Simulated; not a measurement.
Someone proposes this structure and relaxes it. HfF4, start shape: tetrahedral.

```xyz
5

Hf     0.0000     0.0000     0.0000
F      0.0000     0.0000     2.3617
F      2.2266     0.0000    -0.7872
F     -1.1133     1.9283    -0.7872
F     -1.1133    -1.9283    -0.7872
```
Charge 0, spin multiplicity 1.

Task: Where does a relaxation with PBE0/def2-TZVP with def2 ECPs, restricted take it?

Result: After 6 energy evaluations the energy has fallen by 7.07 eV and the intended bonds are there, in a shape that is tetrahedral. The end point (Td): minimum.

Final distances Hf1–F2 1.897 Å, Hf1–F3 1.897 Å, Hf1–F4 1.897 Å, Hf1–F5 1.897 Å; angles at Hf1 109, 109, 109, 109, 109, 109°.

Spin–orbit coupling is left out, which matters for heavy atoms. Bonds are judged by distance (1.2 times the sum of covalent radii, 1.32 for bridging hydrogen, 1.5 where pieces are held stiffly; atoms across a flat four-ring of two O, N, S or halogen bridges, and doubly bridged s-block atoms, are not joined).
